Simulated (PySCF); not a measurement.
Au2H4S2Si2, SMILES [S]([Au])[SiH2][SiH2][S][Au], multiplicity 1. Geometry: r2SCAN-D4/def2-SVP. The spin state was assumed, not searched. The def2 effective core potentials stand for the cores of Au; spin–orbit coupling is left out. The values are those of a single conformer.

Problem. Give the equilibrium geometry at r2SCAN-D4/def2-SVP (PySCF confirms it by a frequency run) as bond lengths and angles, and its point group. (An estimate is asked for; the answer gives what the named calculation found.)

Solution. Several could match; the one computed here: the all-anti conformer, with the Au–S–Si–Si–S–Au chain planar. Its point group is C2h to within about 0.01 Å (a tighter tolerance finds only C2, from small residues of the optimisation).
Atoms: Au1 S2 Si3 Si4 S5 Au6 H7 H8 H9 H10. Bond lengths (Å): Au1–S2 2.260, S2–Si3 2.156, Si3–Si4 2.360, Si3–H7 1.494, Si3–H8 1.494, Si4–S5 2.156, Si4–H9 1.494, Si4–H10 1.494, S5–Au6 2.260. Bond angles (°): Au1–S2–Si3 100.9, S2–Si3–Si4 102.6, S2–Si3–H7 113.1, S2–Si3–H8 113.1, Si4–Si3–H7 109.7, Si4–Si3–H8 109.7, H7–Si3–H8 108.4, Si3–Si4–S5 102.6, Si3–Si4–H9 109.7, Si3–Si4–H10 109.7, S5–Si4–H9 113.1, S5–Si4–H10 113.1, H9–Si4–H10 108.4, Si4–S5–Au6 100.9.
Charge 0, spin multiplicity 1.
